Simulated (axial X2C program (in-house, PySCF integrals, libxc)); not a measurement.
Worked dissociation energy of RaMo: PBE, spin-free

All values were computed with an in-house all-electron X2C program for linear molecules (integrals from PySCF). Spin-free means the one-electron spin-free X2C Hamiltonian. Basis: Ra dyall-v2z [13s15p10d5f], Mo dyall-v2z [9s10p7d2f] (cores contracted in-house); Gaussian nuclei, density fitting, unrestricted open shells. Masses: Ra 226.025 u, Mo 97.905 u.

Molecular state: M_S = 3, Λ = 0 (beyond evenly filled blocks: 2 × σα, π+α, π-α, δ+α, δ-α).

```
E(Ra) (2M_S = 0, M_L = 0) : -24981.982112 hartree
E(Mo) (2M_S = 6, M_L = 0) : -4048.011302 hartree
E(RaMo) at Re             : -29030.014627 hartree
ωe                        : 74.5 cm⁻¹
ωexe                      : 0.241 cm⁻¹
```

Q: Work out De and D0.

A: De = -24981.982112 + (-4048.011302) − (-29030.014627) = 0.02121 hartree = 0.577 eV. The zero-point energy is ωe/2 − ωexe/4 = 37 cm⁻¹ = 0.005 eV, so D0 = 0.573 eV.

Occupations by symmetry block were frozen at the best pattern of an incomplete PBE0 search. De is counted from the lowest determinant-based energies of the atoms at the same level, without counterpoise correction. Under one Hamiltonian the search converged a single determinant, so lower ones may well exist.

The levels of this run spread widely (ωe from 61 to 80 cm⁻¹), so these constants depend on the method.

Each atomic determinant is the lowest at this level and need not be a pure term. Totals compare only within one Hamiltonian and basis.

The run behind this (2 atoms in its input) took 7.9 s of wall time on one thread of Arm Neoverse N1. The host was shared with other jobs.
